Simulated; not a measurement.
**Molecular dynamics of CH₆BFO**

The input (input.yaml):

```yaml
crystal:
  periodic: [false, false, false]
  atoms:
    - { symbol: B, position_ang: [0.052684, -0.295227, -0.026522] }
    - { symbol: H, position_ang: [-0.045857, -0.307719, 1.200409] }
    - { symbol: C, position_ang: [1.422069, -0.09088, -0.765119] }
    - { symbol: H, position_ang: [1.665728, -0.978794, -1.377667] }
    - { symbol: H, position_ang: [1.350908, 0.760883, -1.46514] }
    - { symbol: H, position_ang: [2.267368, 0.097562, -0.084733] }
    - { symbol: O, position_ang: [-1.066939, -0.570206, -0.758858] }
    - { symbol: H, position_ang: [-1.852528, -0.68322, -0.190729] }
    - { symbol: F, position_ang: [-0.123276, 2.200484, 0.764057] }
    - { symbol: H, position_ang: [-0.003355, 1.422518, 1.297401] }
basis:
  gaussian: { orbitals: "6-31G*" }
hamiltonian:
  xc: pbe
  dispersion: d4
md:
  timestep: 0.5
  n_steps: 200
  ensemble: nve
  temperature: 100.0
  initial_velocities: maxwell_boltzmann
  seed: 7621
```

Launched with:

```bash
$ dft run input.yaml --threads 1 --pin off --max-ram 2048MiB --backend cpu --events-out ev --progress --plain --runs-dir out
```

It starts at the highest image of a converged band, a first-order saddle point between two minima.

Output, in part (one step line in 4, the closing report, with atoms numbered from 0):

```
md step     0: t =     0.00 fs  T =   100.0 K  F+E_penalty+E_count = -6568.15248012 eV  E_kin = 0.103408 eV  conserved = -6568.04907212 eV  (25 SCF iters)
md step     4: t =     2.00 fs  T =    79.7 K  F+E_penalty+E_count = -6568.13108885 eV  E_kin = 0.082378 eV  conserved = -6568.04871114 eV  (30 SCF iters)
md step     8: t =     4.00 fs  T =    72.1 K  F+E_penalty+E_count = -6568.12335952 eV  E_kin = 0.074580 eV  conserved = -6568.04877935 eV  (30 SCF iters)
md step    12: t =     6.00 fs  T =    73.2 K  F+E_penalty+E_count = -6568.12461477 eV  E_kin = 0.075742 eV  conserved = -6568.04887323 eV  (30 SCF iters)
md step    16: t =     8.00 fs  T =    64.0 K  F+E_penalty+E_count = -6568.11499395 eV  E_kin = 0.066179 eV  conserved = -6568.04881540 eV  (26 SCF iters)
md step    20: t =    10.00 fs  T =    54.0 K  F+E_penalty+E_count = -6568.10467425 eV  E_kin = 0.055860 eV  conserved = -6568.04881462 eV  (30 SCF iters)
md step    24: t =    12.00 fs  T =    46.9 K  F+E_penalty+E_count = -6568.09728187 eV  E_kin = 0.048514 eV  conserved = -6568.04876739 eV  (30 SCF iters)
md step    28: t =    14.00 fs  T =    47.0 K  F+E_penalty+E_count = -6568.09749189 eV  E_kin = 0.048604 eV  conserved = -6568.04888797 eV  (30 SCF iters)
md step    32: t =    16.00 fs  T =    36.6 K  F+E_penalty+E_count = -6568.08663862 eV  E_kin = 0.037848 eV  conserved = -6568.04879098 eV  (31 SCF iters)
md step    36: t =    18.00 fs  T =    27.8 K  F+E_penalty+E_count = -6568.07748272 eV  E_kin = 0.028702 eV  conserved = -6568.04878107 eV  (31 SCF iters)
md step    40: t =    20.00 fs  T =    30.3 K  F+E_penalty+E_count = -6568.08011242 eV  E_kin = 0.031370 eV  conserved = -6568.04874280 eV  (30 SCF iters)
md step    44: t =    22.00 fs  T =    41.5 K  F+E_penalty+E_count = -6568.09189589 eV  E_kin = 0.042892 eV  conserved = -6568.04900354 eV  (30 SCF iters)
md step    48: t =    24.00 fs  T =    22.6 K  F+E_penalty+E_count = -6568.07204132 eV  E_kin = 0.023360 eV  conserved = -6568.04868157 eV  (30 SCF iters)
md step    52: t =    26.00 fs  T =    26.5 K  F+E_penalty+E_count = -6568.07621871 eV  E_kin = 0.027435 eV  conserved = -6568.04878404 eV  (26 SCF iters)
md step    56: t =    28.00 fs  T =    39.0 K  F+E_penalty+E_count = -6568.08924685 eV  E_kin = 0.040313 eV  conserved = -6568.04893358 eV  (31 SCF iters)
md step    60: t =    30.00 fs  T =    33.7 K  F+E_penalty+E_count = -6568.08357371 eV  E_kin = 0.034889 eV  conserved = -6568.04868481 eV  (31 SCF iters)
md step    64: t =    32.00 fs  T =    47.2 K  F+E_penalty+E_count = -6568.09763756 eV  E_kin = 0.048760 eV  conserved = -6568.04887746 eV  (30 SCF iters)
md step    68: t =    34.00 fs  T =    56.9 K  F+E_penalty+E_count = -6568.10753030 eV  E_kin = 0.058790 eV  conserved = -6568.04874010 eV  (30 SCF iters)
md step    72: t =    36.00 fs  T =    73.6 K  F+E_penalty+E_count = -6568.12504097 eV  E_kin = 0.076116 eV  conserved = -6568.04892504 eV  (30 SCF iters)
md step    76: t =    38.00 fs  T =    72.8 K  F+E_penalty+E_count = -6568.12407440 eV  E_kin = 0.075272 eV  conserved = -6568.04880211 eV  (30 SCF iters)
md step    80: t =    40.00 fs  T =    74.1 K  F+E_penalty+E_count = -6568.12540739 eV  E_kin = 0.076667 eV  conserved = -6568.04874009 eV  (31 SCF iters)
md step    84: t =    42.00 fs  T =    90.1 K  F+E_penalty+E_count = -6568.14204936 eV  E_kin = 0.093165 eV  conserved = -6568.04888426 eV  (30 SCF iters)
md step    88: t =    44.00 fs  T =    93.4 K  F+E_penalty+E_count = -6568.14546053 eV  E_kin = 0.096556 eV  conserved = -6568.04890453 eV  (26 SCF iters)
md step    92: t =    46.00 fs  T =    80.6 K  F+E_penalty+E_count = -6568.13203816 eV  E_kin = 0.083323 eV  conserved = -6568.04871553 eV  (31 SCF iters)
md step    96: t =    48.00 fs  T =    84.8 K  F+E_penalty+E_count = -6568.13653442 eV  E_kin = 0.087718 eV  conserved = -6568.04881687 eV  (31 SCF iters)
md step   100: t =    50.00 fs  T =    86.2 K  F+E_penalty+E_count = -6568.13808957 eV  E_kin = 0.089115 eV  conserved = -6568.04897494 eV  (31 SCF iters)
md step   104: t =    52.00 fs  T =    64.4 K  F+E_penalty+E_count = -6568.11524307 eV  E_kin = 0.066604 eV  conserved = -6568.04863864 eV  (31 SCF iters)
md step   108: t =    54.00 fs  T =    69.8 K  F+E_penalty+E_count = -6568.12107345 eV  E_kin = 0.072171 eV  conserved = -6568.04890210 eV  (31 SCF iters)
md step   112: t =    56.00 fs  T =    67.2 K  F+E_penalty+E_count = -6568.11834985 eV  E_kin = 0.069542 eV  conserved = -6568.04880829 eV  (31 SCF iters)
md step   116: t =    58.00 fs  T =    62.0 K  F+E_penalty+E_count = -6568.11292133 eV  E_kin = 0.064066 eV  conserved = -6568.04885532 eV  (31 SCF iters)
md step   120: t =    60.00 fs  T =    49.5 K  F+E_penalty+E_count = -6568.09996360 eV  E_kin = 0.051167 eV  conserved = -6568.04879651 eV  (30 SCF iters)
md step   124: t =    62.00 fs  T =    43.5 K  F+E_penalty+E_count = -6568.09372908 eV  E_kin = 0.044996 eV  conserved = -6568.04873268 eV  (30 SCF iters)
md step   128: t =    64.00 fs  T =    50.6 K  F+E_penalty+E_count = -6568.10131724 eV  E_kin = 0.052357 eV  conserved = -6568.04895998 eV  (30 SCF iters)
md step   132: t =    66.00 fs  T =    36.3 K  F+E_penalty+E_count = -6568.08626415 eV  E_kin = 0.037540 eV  conserved = -6568.04872436 eV  (30 SCF iters)
md step   136: t =    68.00 fs  T =    37.5 K  F+E_penalty+E_count = -6568.08759960 eV  E_kin = 0.038812 eV  conserved = -6568.04878759 eV  (29 SCF iters)
md step   140: t =    70.00 fs  T =    48.5 K  F+E_penalty+E_count = -6568.09906348 eV  E_kin = 0.050167 eV  conserved = -6568.04889690 eV  (29 SCF iters)
md step   144: t =    72.00 fs  T =    42.8 K  F+E_penalty+E_count = -6568.09313725 eV  E_kin = 0.044292 eV  conserved = -6568.04884485 eV  (30 SCF iters)
md step   148: t =    74.00 fs  T =    36.1 K  F+E_penalty+E_count = -6568.08598896 eV  E_kin = 0.037344 eV  conserved = -6568.04864492 eV  (30 SCF iters)
md step   152: t =    76.00 fs  T =    58.4 K  F+E_penalty+E_count = -6568.10927712 eV  E_kin = 0.060355 eV  conserved = -6568.04892213 eV  (30 SCF iters)
md step   156: t =    78.00 fs  T =    64.6 K  F+E_penalty+E_count = -6568.11561214 eV  E_kin = 0.066787 eV  conserved = -6568.04882553 eV  (29 SCF iters)
md step   160: t =    80.00 fs  T =    68.8 K  F+E_penalty+E_count = -6568.11986742 eV  E_kin = 0.071102 eV  conserved = -6568.04876555 eV  (27 SCF iters)
md step   164: t =    82.00 fs  T =    82.0 K  F+E_penalty+E_count = -6568.13373889 eV  E_kin = 0.084840 eV  conserved = -6568.04889874 eV  (29 SCF iters)
md step   168: t =    84.00 fs  T =    84.7 K  F+E_penalty+E_count = -6568.13640152 eV  E_kin = 0.087631 eV  conserved = -6568.04877047 eV  (30 SCF iters)
md step   172: t =    86.00 fs  T =    90.5 K  F+E_penalty+E_count = -6568.14250527 eV  E_kin = 0.093583 eV  conserved = -6568.04892275 eV  (29 SCF iters)
md step   176: t =    88.00 fs  T =    83.8 K  F+E_penalty+E_count = -6568.13530572 eV  E_kin = 0.086640 eV  conserved = -6568.04866579 eV  (30 SCF iters)
md step   180: t =    90.00 fs  T =    99.3 K  F+E_penalty+E_count = -6568.15156196 eV  E_kin = 0.102667 eV  conserved = -6568.04889466 eV  (31 SCF iters)
md step   184: t =    92.00 fs  T =   102.5 K  F+E_penalty+E_count = -6568.15492740 eV  E_kin = 0.106014 eV  conserved = -6568.04891374 eV  (31 SCF iters)
md step   188: t =    94.00 fs  T =    87.6 K  F+E_penalty+E_count = -6568.13927085 eV  E_kin = 0.090553 eV  conserved = -6568.04871831 eV  (31 SCF iters)
md step   192: t =    96.00 fs  T =    89.7 K  F+E_penalty+E_count = -6568.14156300 eV  E_kin = 0.092740 eV  conserved = -6568.04882268 eV  (29 SCF iters)
md step   196: t =    98.00 fs  T =    93.0 K  F+E_penalty+E_count = -6568.14504530 eV  E_kin = 0.096141 eV  conserved = -6568.04890426 eV  (31 SCF iters)
md step   200: t =   100.00 fs  T =    80.2 K  F+E_penalty+E_count = -6568.13168300 eV  E_kin = 0.082924 eV  conserved = -6568.04875930 eV  (28 SCF iters)
Total energy: -6568.13170403 eV, -241.3743880834 hartree
Atom 0 at     0.035328    -0.312005    -0.075941 Å, force     0.138325     0.080671     0.656737 eV/Å
Atom 1 at     0.010714    -0.407218     1.182678 Å, force    -0.045529     0.046203    -0.534623 eV/Å
Atom 2 at     1.431804    -0.041689    -0.752944 Å, force    -0.030371     0.485204     0.509794 eV/Å
Atom 3 at     2.103652    -0.886225    -0.531384 Å, force     0.164679    -0.087577    -0.041499 eV/Å
Atom 4 at     1.431721     0.155248    -1.827117 Å, force    -0.139429    -0.123427    -0.348200 eV/Å
Atom 5 at     1.890373     0.861910    -0.268337 Å, force    -0.207957    -0.478855    -0.151345 eV/Å
Atom 6 at    -1.121794    -0.541762    -0.760243 Å, force    -0.093423     0.085041     0.012453 eV/Å
Atom 7 at    -1.891303    -0.634543    -0.157006 Å, force     0.272755    -0.052181    -0.147629 eV/Å
Atom 8 at    -0.090486     2.144060     0.766564 Å, force     0.020644     0.018164     0.115935 eV/Å
Atom 9 at     0.159897     1.427834     1.340340 Å, force    -0.079694     0.026757    -0.071622 eV/Å
Dipole moment:    -0.088420    -0.245328     0.314466 e Å
```

All steps were run. The conserved energy stayed within 0.047 meV per atom of its start (net change 0.031 meV per atom), so the integration is sound. A run of 0.1 ps of so small a system gives no equilibrium averages. The orbitals stay closed-shell, which can raise the energy where a bond breaks towards radicals; this wasn't checked here.

Between its relaxed ends the band would form B1–F9, H2–H10 and break B1–H2, F9–H10. These pairs go: B1–F9 2.62 → 2.60 Å, H2–H10 1.73 → 1.85 Å, B1–H2 1.23 → 1.26 Å, F9–H10 0.95 → 0.95 Å. In the last frame they stand as before the step (other bonds may differ from the relaxed reactants and products). It ends as CH5BO + FH. Pairs count as bonded within 1.25 times the sum of covalent radii (0.12 Å more for H–H).

Last frame:

```xyz
10
Properties=species:S:1:pos:R:3
B 0.035 -0.312 -0.076
H 0.011 -0.407 1.183
C 1.432 -0.042 -0.753
H 2.104 -0.886 -0.531
H 1.432 0.155 -1.827
H 1.890 0.862 -0.268
O -1.122 -0.542 -0.760
H -1.891 -0.634 -0.157
F -0.090 2.144 0.767
H 0.160 1.428 1.340
```

Run time: 5.9 min on 1 thread of Arm Neoverse V2 (shared host), peak memory 0.12 GiB.
